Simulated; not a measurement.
Species: ClH8NaO4 (charge 0, multiplicity 1).

Method: PBE-D3(BJ)/def2-SVP run with an electronic-structure code. No frequencies were computed at this level.

Input:
```yaml
crystal:
  periodic: [false, false, false]
  atoms:
    - { symbol: Na, position_ang: [0.038301, 0.083619, -1.125261] }
    - { symbol: Cl, position_ang: [-0.056003, -0.130683, 1.895247] }
    - { symbol: O, position_ang: [2.044809, -0.161918, -0.353434] }
    - { symbol: H, position_ang: [1.604292, -0.194047, 0.515117] }
    - { symbol: H, position_ang: [2.920169, 0.18335, -0.162749] }
    - { symbol: O, position_ang: [0.200469, 2.057558, -0.255393] }
    - { symbol: H, position_ang: [-0.175185, 2.921333, -0.069291] }
    - { symbol: H, position_ang: [0.145978, 1.583603, 0.594234] }
    - { symbol: O, position_ang: [-2.017871, 0.222183, -0.4522] }
    - { symbol: H, position_ang: [-2.885519, -0.181296, -0.373497] }
    - { symbol: H, position_ang: [-1.631154, 0.136552, 0.438038] }
    - { symbol: O, position_ang: [-0.180361, -1.994335, -0.549601] }
    - { symbol: H, position_ang: [-0.176466, -1.641448, 0.358822] }
    - { symbol: H, position_ang: [0.16874, -2.884272, -0.459933] }
basis:
  gaussian: { orbitals: def2-svp }
hamiltonian:
  xc: pbe
  dispersion: d3bj
relax:
  max_steps: 150
```

Output:

```
Functional definition: PBE
1406 factors; their error is unknown
mean field evaluation 1: about -25213.6955 eV, gradient 1.0e2 eV
mean field evaluation 2: about -25125.5486 eV, gradient 2.2e2 eV
mean field evaluation 4: about -25231.8604 eV, gradient 1.2e1 eV
mean field evaluation 8: about -25232.2711 eV, gradient 1.7e-1 eV
mean field evaluation 16: about -25232.1948 eV, gradient 9.6e-5 eV
mean field -25232.19476185 eV, -927.2660545022 hartree, gradient 4.6e-5 eV, S^2 0.000000; 0 other end points of the search recorded, 0 dependent functions left out
reference -25232.19482056 eV, -927.2660566596 hartree; 34, 34 occupied and 95, 95 virtual orbitals, 1406 factors
relax step   1: F+E_penalty+E_count = -25232.49712779 eV  Δ(F+E_penalty+E_count) = +0.000e0 eV  max|allowed force component| = 1.050e0 eV/Å  Δτ_max = 0.0000 Å  (27 SCF iters, accepted)
these checks for a lower state are left out or cut short: starts, cluster_reference, orbital_swaps, neighbouring_geometries, increment
1406 factors; their error is unknown
mean field -25232.44610007 eV, -927.2752910114 hartree, gradient 1.6e-5 eV, S^2 0.000000; 0 other end points of the search recorded, 0 dependent functions left out
reference -25232.44615987 eV, -927.2752932089 hartree; 34, 34 occupied and 95, 95 virtual orbitals, 1406 factors
relax step   2: F+E_penalty+E_count = -25232.73939754 eV  Δ(F+E_penalty+E_count) = -2.423e-1 eV  max|allowed force component| = 4.460e-1 eV/Å  Δτ_max = 0.1910 Å  (31 SCF iters, accepted)
these checks for a lower state are left out or cut short: starts, cluster_reference, orbital_swaps, neighbouring_geometries, increment
1406 factors; their error is unknown
mean field evaluation 32: about -25232.4520 eV, gradient 1.4e-4 eV
mean field -25232.45195986 eV, -927.2755063545 hartree, gradient 6.0e-6 eV, S^2 0.000000; 0 other end points of the search recorded, 0 dependent functions left out
reference -25232.45202331 eV, -927.2755086865 hartree; 34, 34 occupied and 95, 95 virtual orbitals, 1406 factors
relax step   3: F+E_penalty+E_count = -25232.73651596 eV  Δ(F+E_penalty+E_count) = +2.882e-3 eV  max|allowed force component| = 1.456e0 eV/Å  Δτ_max = 0.1732 Å  (32 SCF iters, rejected (line search))
these checks for a lower state are left out or cut short: starts, cluster_reference, orbital_swaps, neighbouring_geometries, increment
1406 factors; their error is unknown
mean field -25232.60124616 eV, -927.2809925248 hartree, gradient 6.2e-6 eV, S^2 0.000000; 0 other end points of the search recorded, 0 dependent functions left out
reference -25232.60130931 eV, -927.2809948455 hartree; 34, 34 occupied and 95, 95 virtual orbitals, 1406 factors
relax step   4: F+E_penalty+E_count = -25232.89570746 eV  Δ(F+E_penalty+E_count) = -1.563e-1 eV  max|allowed force component| = 4.232e-1 eV/Å  Δτ_max = 0.0865 Å  (32 SCF iters, accepted)
these checks for a lower state are left out or cut short: starts, cluster_reference, orbital_swaps, neighbouring_geometries, increment
1406 factors; their error is unknown
mean field -25232.66656620 eV, -927.2833929923 hartree, gradient 2.4e-5 eV, S^2 0.000000; 0 other end points of the search recorded, 0 dependent functions left out
reference -25232.66663031 eV, -927.2833953482 hartree; 34, 34 occupied and 95, 95 virtual orbitals, 1406 factors
relax step   5: F+E_penalty+E_count = -25232.96062234 eV  Δ(F+E_penalty+E_count) = -6.491e-2 eV  max|allowed force component| = 4.108e-1 eV/Å  Δτ_max = 0.1000 Å  (26 SCF iters, accepted)
these checks for a lower state are left out or cut short: starts, cluster_reference, orbital_swaps, neighbouring_geometries, increment
1406 factors; their error is unknown
mean field -25232.68344278 eV, -927.2840131951 hartree, gradient 7.3e-6 eV, S^2 0.000000; 0 other end points of the search recorded, 0 dependent functions left out
reference -25232.68350934 eV, -927.2840156409 hartree; 34, 34 occupied and 95, 95 virtual orbitals, 1406 factors
relax step   6: F+E_penalty+E_count = -25232.98467853 eV  Δ(F+E_penalty+E_count) = -2.406e-2 eV  max|allowed force component| = 2.912e-1 eV/Å  Δτ_max = 0.1500 Å  (32 SCF iters, accepted)
these checks for a lower state are left out or cut short: starts, cluster_reference, orbital_swaps, neighbouring_geometries, increment
1406 factors; their error is unknown
mean field evaluation 64: about -25232.7021 eV, gradient 8.1e-6 eV
mean field -25232.70209881 eV, -927.2846987915 hartree, gradient 8.1e-6 eV, S^2 0.000000; 0 other end points of the search recorded, 0 dependent functions left out
reference -25232.70216541 eV, -927.2847012389 hartree; 34, 34 occupied and 95, 95 virtual orbitals, 1406 factors
relax step   7: F+E_penalty+E_count = -25232.99984282 eV  Δ(F+E_penalty+E_count) = -1.516e-2 eV  max|allowed force component| = 4.637e-2 eV/Å  Δτ_max = 0.0548 Å  (27 SCF iters, accepted)
these checks for a lower state are left out or cut short: starts, cluster_reference, orbital_swaps, neighbouring_geometries, increment
1406 factors; their error is unknown
mean field -25232.70399369 eV, -927.2847684272 hartree, gradient 7.1e-6 eV, S^2 0.000000; 0 other end points of the search recorded, 0 dependent functions left out
reference -25232.70405977 eV, -927.2847708553 hartree; 34, 34 occupied and 95, 95 virtual orbitals, 1406 factors
relax step   8: F+E_penalty+E_count = -25233.00166293 eV  Δ(F+E_penalty+E_count) = -1.820e-3 eV  max|allowed force component| = 1.567e-2 eV/Å  Δτ_max = 0.0243 Å  (27 SCF iters, accepted)
these checks for a lower state are left out or cut short: starts, cluster_reference, orbital_swaps, neighbouring_geometries, increment
1406 factors; their error is unknown
mean field -25232.70475713 eV, -927.2847964828 hartree, gradient 8.0e-6 eV, S^2 0.000000; 0 other end points of the search recorded, 0 dependent functions left out
reference -25232.70482330 eV, -927.2847989146 hartree; 34, 34 occupied and 95, 95 virtual orbitals, 1406 factors
relax step   9: F+E_penalty+E_count = -25233.00179490 eV  Δ(F+E_penalty+E_count) = -1.320e-4 eV  max|allowed force component| = 6.866e-3 eV/Å  Δτ_max = 0.0123 Å  (27 SCF iters, accepted)
1406 factors; their error is unknown
mean field evaluation 96: about -25232.7048 eV, gradient 4.1e-5 eV
mean field -25232.70475713 eV, -927.2847964828 hartree, gradient 7.9e-6 eV, S^2 0.000000; 1 other end points of the search recorded, 0 dependent functions left out
reference -25232.70482330 eV, -927.2847989146 hartree; 34, 34 occupied and 95, 95 virtual orbitals, 1406 factors
Total energy: -25233.00186107 eV, -927.2957148515 hartree
Atom 0 at     0.038058     0.080653    -1.149884 Å, force     0.000109     0.000357    -0.006866 eV/Å
Atom 1 at    -0.054671    -0.124701     1.809634 Å, force    -0.000123    -0.000061     0.000181 eV/Å
Atom 2 at     2.183582    -0.361851    -0.310538 Å, force    -0.002519     0.000276    -0.000836 eV/Å
Atom 3 at     1.719681    -0.357774     0.573178 Å, force     0.003958     0.001512     0.001259 eV/Å
Atom 4 at     2.784638     0.402632    -0.243456 Å, force    -0.001155    -0.001427     0.001321 eV/Å
Atom 5 at     0.397264     2.190730    -0.188135 Å, force     0.000008    -0.002668    -0.000971 eV/Å
Atom 6 at    -0.366623     2.796073    -0.174424 Å, force     0.001288    -0.001070     0.001420 eV/Å
Atom 7 at     0.302332     1.693264     0.671980 Å, force    -0.001500     0.004022     0.001109 eV/Å
Atom 8 at    -2.159346     0.409869    -0.392586 Å, force     0.002708    -0.000128    -0.000646 eV/Å
Atom 9 at    -2.754763    -0.358077    -0.470163 Å, force     0.000814     0.001445     0.001612 eV/Å
Atom 10 at    -1.750752     0.283212     0.509120 Å, force    -0.004135    -0.001669     0.000852 eV/Å
Atom 11 at    -0.380192    -2.138674    -0.512173 Å, force     0.000159     0.002682    -0.000735 eV/Å
Atom 12 at    -0.337622    -1.765098     0.412503 Å, force     0.001414    -0.004196     0.000758 eV/Å
Atom 13 at     0.378614    -2.750060    -0.534956 Å, force    -0.001024     0.000925     0.001542 eV/Å
Dipole moment:     0.021789     0.041291    -0.642619 e Å
```

Cost: roughly 60 core-seconds.
